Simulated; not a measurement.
HI3Si (`I[SiH](I)I`). The species carries charge 0 and has multiplicity 1. I: def2 effective core potential.

Task: What are the harmonic wavenumbers in cm⁻¹ at PBE0-D4/def2-TZVP (finite differences of forces, unscaled)? (An estimate is asked.)

Result: the program gave: 73, 73, 118, 289, 407, 407, 725, 725, 2261.

Task: Is this a minimum?

Result: Yes, all 9 modes are real.

Task: Give the ideal-gas thermochemistry at 298.15 K and 1 bar (rigid rotor, harmonic oscillator; point group C3v, symmetry number 3).

Result: Zero-point energy 30.4 kJ/mol; H(298) − E = 49.5 kJ/mol; entropy 376.1 J/(mol·K), of which translation 183.9, rotation 128.7, vibration 63.5; G(298) − E = -62.6 kJ/mol. Modes under 100 cm⁻¹ are hindered rotations or soft bends, so the harmonic entropy is rough.

Wall times of runs on this molecule (5 atoms): PBE0-D4/def2-TZVP relaxation, 20 s; PBE0-D4/def2-TZVP vibrational analysis, 66 s. They ran on 4 threads of Intel Xeon 6975P-C. The hosts were shared with other jobs. The program was a development build.
